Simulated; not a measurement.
Results at the PBE0-D4/def2-TZVP geometry: LUMO energy (B3LYP/def2-TZVPP) -0.84 eV; HOMO energy (PBE/def2-TZVPP) -5.93 eV; size of the dipole moment (ωB97M-V/def2-TZVPP) 0.14 D.

(1) Which molecule gave them?
A. `O=CNCF`
B. `CC(Cl)BS`
C. `O[SiH2]C=S`
D. `C1O[SiH2]S1`

Answers

(1) D. The others give `CC(Cl)BS`: -1.43, -6.77, 2.21; `O=CNCF`: -0.30, -6.30, 3.80; `O[SiH2]C=S`: -3.19, -5.69, 1.40.

B3LYP here is the variant with VWN-RPA as its local correlation; programs differ in this.

Wall-clock times of runs on species here: PBE0-D4/def2-TZVP vibrational analysis (3 runs), 2 to 2.2 min each. They ran on 2 threads of AMD EPYC 7B13 or Arm Neoverse V1. Shared hosts; development build.
